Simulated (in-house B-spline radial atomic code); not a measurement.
Radial electron density of Po⁶⁺, [Xe] 4f14 5d10. Level of theory: Dirac-Kohn-Sham relativistic LDA, spherical fractional occupations, Fermi nucleus of rms radius 5.5628 fm; calculated with an all-electron radial atomic-structure program (B-spline basis).

Columns: r (bohr), 4πr²n(r) (electrons per bohr), bar.

```
0.000443     4.22 #
0.000545    5.788 ##
0.000671    7.905 ##
0.000825    10.71 ###
 0.00101    14.33 ####
 0.00125    19.31 #####
 0.00154    25.61 #######
 0.00189    33.41 #########
 0.00232       43 ############
 0.00286     54.7 ###############
 0.00352    68.03 ###################
 0.00433    82.46 #######################
 0.00532    96.89 ###########################
 0.00654    109.9 ###############################
 0.00805    119.5 #################################
  0.0099    123.9 ###################################
  0.0122    122.5 ##################################
   0.015    116.7 #################################
  0.0184    110.9 ###############################
  0.0227    110.7 ###############################
  0.0279    120.6 ##################################
  0.0343    138.5 #######################################
  0.0422    154.8 ###########################################
  0.0519    157.1 ############################################
  0.0639    143.2 ########################################
  0.0786    127.9 ####################################
  0.0967    130.2 ####################################
   0.119    146.2 #########################################
   0.146    146.9 #########################################
    0.18    118.3 #################################
   0.221    90.09 #########################
   0.272     91.3 ##########################
   0.335    102.5 #############################
   0.412    88.79 #########################
   0.507    56.98 ################
   0.623    35.41 ##########
   0.767    28.78 ########
   0.943    24.44 #######
    1.16    16.46 #####
    1.43     8.14 ##
    1.76    2.911 #
    2.16   0.7218 
    2.66   0.1077 
    3.27 0.008901 
    4.02 0.0003468
```

On this grid the curve has 4 maxima, near 0.0099, 0.0519, 0.146, 0.335 bohr.

The 5p1/2 radial function P(r) = rR(r), positive near the nucleus, with its small component Q(r) (sign convention: Q ≈ (P' + κP/r)/2c):

| r (bohr) | P | Q |
| --- | --- | --- |
| 0.000238 | 0.003482 | 0.01051 |
| 0.00036 | 0.005259 | 0.01455 |
| 0.000545 | 0.007808 | 0.02004 |
| 0.000825 | 0.01161 | 0.02737 |
| 0.00125 | 0.0175 | 0.03705 |
| 0.00189 | 0.02685 | 0.04935 |
| 0.00286 | 0.04214 | 0.06439 |
| 0.00433 | 0.0674 | 0.08128 |
| 0.00654 | 0.1081 | 0.09729 |
| 0.0099 | 0.171 | 0.1071 |
| 0.015 | 0.2557 | 0.1016 |
| 0.0227 | 0.3369 | 0.07122 |
| 0.0343 | 0.3393 | 0.01554 |
| 0.0519 | 0.1442 | -0.04304 |
| 0.0786 | -0.2605 | -0.05834 |
| 0.119 | -0.4946 | -0.009676 |
| 0.18 | -0.01008 | 0.03986 |
| 0.272 | 0.6953 | 0.01847 |
| 0.412 | 0.1967 | -0.02374 |
| 0.623 | -1.037 | -0.01848 |
| 0.943 | -1.159 | 0.0006312 |
| 1.43 | -0.4374 | 0.002852 |
| 2.16 | -0.05675 | 0.000528 |
| 3.27 | -0.001661 | 1.817e-05 |

Time and hardware: the run behind this needed 2.2 s of wall time on one thread (processor not recorded).
